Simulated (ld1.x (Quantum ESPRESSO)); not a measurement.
## Logarithmic derivatives: nickel (Ni), PAW

ld1.x (Quantum ESPRESSO) 7.5 input, shortened:

```
&input
   title='Ni', zed=28., rel=1, dft='PBESOL', iswitch=3,
   config='[Ar] 3d8 4s1.5 4p0.5'
 /
 &inputp
   pseudotype=3, lpaw=.true., tm=.true., lloc=-1, rcloc=1.00,
   nlcc=.false.,
   which_augfun='PSQ', rmatch_augfun_nc=.true.
 /
6
3S  1  0   2.00   0.00  1.10  1.45  0.0
4S  2  0   1.50   0.00  1.10  1.45  0.0
3P  2  1   6.00   0.00  1.10  1.25  0.0
4P  3  1   0.50   0.00  1.10  1.25  0.0
3D  3  2   8.00   0.00  0.75  1.00  0.0
3D  3  2   0.00   0.20  0.75  1.00  0.0
 &test
   configts(1)='3s2 3p6 3d8 4s1.5 4p0.5'
 /
```

The phase is arctan(r·u′/u) with u = r·R(r), unwrapped; energies in Ry, scanned from -10 to 5 Ry. A pole is an energy at which the radial function vanishes at the test radius. The pseudo phase is shifted by a multiple of π to meet the all-electron one at the reference energy, and phase errors are pseudo minus all-electron; the curves can meet again beyond the range given. Levels narrower than the energy grid can be missing from the lists of poles.

For each channel, where are the poles, and over which energies does the pseudopotential scatter like the atom?

| channel | radius (bohr) | reference energy (Ry) | poles, all-electron | poles, pseudo | unbroken range about the reference energy with phases within 0.05 rad | phase error 1 Ry above the reference energy (rad) |
| --- | --- | --- | --- | --- | --- | --- |
| s | 1.61 | -0.46 | -7.97 | -7.97 | the whole range | +0.000 |
| p | 1.61 | -0.12 | -4.94 | -4.85, -4.54 | -4.2 to 1.9 | -0.005 |
| d | 1.61 | -0.73 | 0.06 | 0.06 | the whole range | -0.000 |

The ghost test of this file was not conclusive. Its overlap operator is not positive definite in a basis up to 400 Ry (lowest eigenvalue s -0.03, p -2.55), so the file is unfit for use: the generalised eigenproblem breaks down once the basis is large enough, and its test numbers describe a broken file.

Phases in the s channel:

```json
{"E (Ry)": "-10.00", "all-electron": "1.301", "pseudo": "1.301"}
{"E (Ry)": "-9.76", "all-electron": "1.287", "pseudo": "1.286"}
{"E (Ry)": "-9.52", "all-electron": "1.267", "pseudo": "1.266"}
{"E (Ry)": "-9.28", "all-electron": "1.237", "pseudo": "1.237"}
{"E (Ry)": "-9.04", "all-electron": "1.187", "pseudo": "1.187"}
{"E (Ry)": "-8.80", "all-electron": "1.079", "pseudo": "1.079"}
{"E (Ry)": "-8.56", "all-electron": "0.684", "pseudo": "0.684"}
{"E (Ry)": "-8.32", "all-electron": "-1.016", "pseudo": "-1.016"}
{"E (Ry)": "-8.08", "all-electron": "-1.504", "pseudo": "-1.504"}
{"E (Ry)": "-7.84", "all-electron": "-1.625", "pseudo": "-1.625"}
{"E (Ry)": "-7.60", "all-electron": "-1.680", "pseudo": "-1.680"}
{"E (Ry)": "-7.36", "all-electron": "-1.712", "pseudo": "-1.712"}
{"E (Ry)": "-7.12", "all-electron": "-1.734", "pseudo": "-1.734"}
{"E (Ry)": "-6.88", "all-electron": "-1.751", "pseudo": "-1.751"}
{"E (Ry)": "-6.64", "all-electron": "-1.765", "pseudo": "-1.765"}
{"E (Ry)": "-6.40", "all-electron": "-1.777", "pseudo": "-1.777"}
{"E (Ry)": "-6.16", "all-electron": "-1.788", "pseudo": "-1.788"}
{"E (Ry)": "-5.92", "all-electron": "-1.798", "pseudo": "-1.798"}
{"E (Ry)": "-5.68", "all-electron": "-1.807", "pseudo": "-1.807"}
{"E (Ry)": "-5.44", "all-electron": "-1.817", "pseudo": "-1.817"}
{"E (Ry)": "-5.20", "all-electron": "-1.826", "pseudo": "-1.826"}
{"E (Ry)": "-4.96", "all-electron": "-1.835", "pseudo": "-1.835"}
{"E (Ry)": "-4.72", "all-electron": "-1.845", "pseudo": "-1.845"}
{"E (Ry)": "-4.48", "all-electron": "-1.855", "pseudo": "-1.855"}
{"E (Ry)": "-4.24", "all-electron": "-1.865", "pseudo": "-1.865"}
{"E (Ry)": "-4.00", "all-electron": "-1.876", "pseudo": "-1.876"}
{"E (Ry)": "-3.76", "all-electron": "-1.888", "pseudo": "-1.888"}
{"E (Ry)": "-3.52", "all-electron": "-1.900", "pseudo": "-1.900"}
{"E (Ry)": "-3.28", "all-electron": "-1.914", "pseudo": "-1.914"}
{"E (Ry)": "-3.04", "all-electron": "-1.928", "pseudo": "-1.928"}
{"E (Ry)": "-2.80", "all-electron": "-1.944", "pseudo": "-1.944"}
{"E (Ry)": "-2.56", "all-electron": "-1.961", "pseudo": "-1.961"}
{"E (Ry)": "-2.32", "all-electron": "-1.980", "pseudo": "-1.980"}
{"E (Ry)": "-2.08", "all-electron": "-2.001", "pseudo": "-2.001"}
{"E (Ry)": "-1.84", "all-electron": "-2.024", "pseudo": "-2.024"}
{"E (Ry)": "-1.60", "all-electron": "-2.050", "pseudo": "-2.050"}
{"E (Ry)": "-1.36", "all-electron": "-2.080", "pseudo": "-2.080"}
{"E (Ry)": "-1.12", "all-electron": "-2.114", "pseudo": "-2.114"}
{"E (Ry)": "-0.88", "all-electron": "-2.154", "pseudo": "-2.154"}
{"E (Ry)": "-0.64", "all-electron": "-2.200", "pseudo": "-2.200"}
{"E (Ry)": "-0.40", "all-electron": "-2.254", "pseudo": "-2.254"}
{"E (Ry)": "-0.16", "all-electron": "-2.318", "pseudo": "-2.318"}
{"E (Ry)": "0.08", "all-electron": "-2.396", "pseudo": "-2.396"}
{"E (Ry)": "0.32", "all-electron": "-2.489", "pseudo": "-2.489"}
{"E (Ry)": "0.56", "all-electron": "-2.601", "pseudo": "-2.601"}
{"E (Ry)": "0.80", "all-electron": "-2.736", "pseudo": "-2.736"}
{"E (Ry)": "1.04", "all-electron": "-2.894", "pseudo": "-2.893"}
{"E (Ry)": "1.28", "all-electron": "-3.072", "pseudo": "-3.072"}
{"E (Ry)": "1.52", "all-electron": "-3.263", "pseudo": "-3.263"}
{"E (Ry)": "1.76", "all-electron": "-3.453", "pseudo": "-3.452"}
{"E (Ry)": "2.00", "all-electron": "-3.629", "pseudo": "-3.629"}
{"E (Ry)": "2.24", "all-electron": "-3.785", "pseudo": "-3.784"}
{"E (Ry)": "2.48", "all-electron": "-3.917", "pseudo": "-3.916"}
{"E (Ry)": "2.72", "all-electron": "-4.027", "pseudo": "-4.026"}
{"E (Ry)": "2.96", "all-electron": "-4.118", "pseudo": "-4.117"}
{"E (Ry)": "3.20", "all-electron": "-4.193", "pseudo": "-4.192"}
{"E (Ry)": "3.44", "all-electron": "-4.256", "pseudo": "-4.255"}
{"E (Ry)": "3.68", "all-electron": "-4.309", "pseudo": "-4.309"}
{"E (Ry)": "3.92", "all-electron": "-4.355", "pseudo": "-4.354"}
{"E (Ry)": "4.16", "all-electron": "-4.394", "pseudo": "-4.393"}
{"E (Ry)": "4.40", "all-electron": "-4.427", "pseudo": "-4.426"}
{"E (Ry)": "4.64", "all-electron": "-4.457", "pseudo": "-4.456"}
{"E (Ry)": "4.88", "all-electron": "-4.483", "pseudo": "-4.482"}
```

The calculation behind this took 1.2 s of wall time on one thread (processor not recorded).
